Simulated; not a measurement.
Cost and result up the ladder for C6H22Si6, a cluster cut from zinc blende SiC (hydrogen-capped) (34 atoms). Total charge 0; singlet. Geometry: PBE-D4/def2-SVP.

```csv
atom,x (Å),y (Å),z (Å)
Si1,-3.161,0.559,-0.981
Si2,1.081,-0.611,-2.044
Si3,-2.060,2.155,1.545
Si4,2.157,0.946,0.420
Si5,-0.645,-0.515,0.608
Si6,3.590,-1.738,-0.470
C7,-3.564,1.694,0.485
C8,0.594,0.395,-0.508
C9,-2.216,-0.962,-0.359
C10,2.053,-2.146,-1.504
C11,-1.154,0.576,2.074
C12,3.133,-0.585,0.966
H13,-2.310,1.311,-1.975
H14,-4.426,0.146,-1.692
H15,1.944,0.234,-2.948
H16,-0.143,-1.008,-2.833
H17,-1.128,3.024,0.737
H18,-2.489,2.952,2.752
H19,3.016,1.786,-0.492
H20,1.797,1.799,1.612
H21,0.005,-1.779,1.123
H22,4.604,-1.048,-1.348
H23,4.222,-3.004,0.055
H24,-4.063,2.617,0.119
H25,-4.301,1.172,1.136
H26,0.086,1.319,-0.870
H27,-1.966,-1.621,-1.218
H28,-2.886,-1.546,0.310
H29,2.358,-2.729,-2.400
H30,1.382,-2.801,-0.906
H31,-0.264,0.845,2.682
H32,-1.828,-0.014,2.734
H33,4.059,-0.268,1.492
H34,2.522,-1.154,1.701
```

The program on 2 threads of AMD EPYC 7R13 on a shared host and a share (18 GiB) of an NVIDIA H100 80GB HBM3. Times are rough, and most runs start from the orbitals of an earlier one. PBE0-D4/def2-TZVP serves as the yardstick here, not as an exact answer. Differences are given only for rows in sets of like size (and for xTB, whose basis is part of the method), since another set adds its own error. Binding counts from free atoms at the same level (Si triplet, C triplet, H doublet; other spins of the atoms weren't run), without zero-point energy or a counterpoise term.

Correlated methods freeze 36 core orbitals. The rows differ in basis, and correlated rows in double-zeta sets carry the largest basis error. Single mean-field runs in def2-TZVP are fitted with def2-universal-jkfit.

Correlated methods converge slowly with the basis, most of all in double-zeta sets.

```json
{"level": "PBE-D4/def2-SVP", "functions": "302", "wall time": "5.5 s", "binding energy per atom (eV)": "3.83", "difference from PBE0-D4/def2-TZVP (eV)": "–"}
{"level": "PBE0-D4/def2-TZVP", "functions": "540", "wall time": "6 s", "binding energy per atom (eV)": "3.80", "difference from PBE0-D4/def2-TZVP (eV)": "0.00"}
{"level": "BHLYP-D4/def2-TZVP", "functions": "540", "wall time": "7 s", "binding energy per atom (eV)": "3.74", "difference from PBE0-D4/def2-TZVP (eV)": "-0.06"}
{"level": "PBE-D4/def2-TZVP (with forces)", "functions": "540", "wall time": "7.5 s", "binding energy per atom (eV)": "3.82", "difference from PBE0-D4/def2-TZVP (eV)": "0.02"}
{"level": "r2SCANh-D4/def2-TZVP", "functions": "540", "wall time": "7.5 s", "binding energy per atom (eV)": "3.80", "difference from PBE0-D4/def2-TZVP (eV)": "0.00"}
{"level": "MP2/def2-TZVP", "functions": "540", "wall time": "7.5 s", "binding energy per atom (eV)": "3.68", "difference from PBE0-D4/def2-TZVP (eV)": "-0.12"}
{"level": "PBE0-D4/def2-SVP", "functions": "302", "wall time": "7.5 s", "binding energy per atom (eV)": "3.81", "difference from PBE0-D4/def2-TZVP (eV)": "–"}
{"level": "r2SCAN-D4/def2-TZVP (with forces)", "functions": "540", "wall time": "8.5 s", "binding energy per atom (eV)": "3.81", "difference from PBE0-D4/def2-TZVP (eV)": "0.01"}
{"level": "B97M-V/def2-TZVP", "functions": "540", "wall time": "9 s", "binding energy per atom (eV)": "3.81", "difference from PBE0-D4/def2-TZVP (eV)": "0.01"}
{"level": "CCSD(T)/def2-SVP", "functions": "302", "wall time": "20 s", "binding energy per atom (eV)": "3.59", "difference from PBE0-D4/def2-TZVP (eV)": "–"}
```
